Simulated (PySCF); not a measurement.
Al(F)2(OH)(OH2) (AlF2H3O2), SMILES O.[F][Al]([OH])[F] (of its parts, which are bonded in the computed structure), neutral, multiplicity 1. Geometry: B3LYP-D3(BJ)/def2-SVP. The values are those of a single conformer.

All values below come from B3LYP-D3(BJ)/def2-SVP run with PySCF 2.14.0.

Harmonic wavenumbers (cm⁻¹): 124, 151, 191, 235, 247, 279, 291, 458, 545, 575, 662, 687, 912, 947, 1599, 3733, 3820, 3946. Rotational constants (GHz): 3.666, 3.398, 3.000; symmetry number 1.

Problem. Work out the zero-point energy and the ideal-gas rigid-rotor harmonic-oscillator thermochemistry at 298.15 K and 1 atm.

Solution. ZPE = ½ Σ hcν = ½ × 19403 cm⁻¹ = 116.05 kJ/mol. H − E(el) = 138.45 kJ/mol. Entropy in J/(mol K): translation 166.18, rotation 111.11, vibration 72.26, total 349.55. G − E(el) = 34.23 kJ/mol. Cp = 112.56 J/(mol K). Modes under 150 cm⁻¹ make the vibrational entropy uncertain.
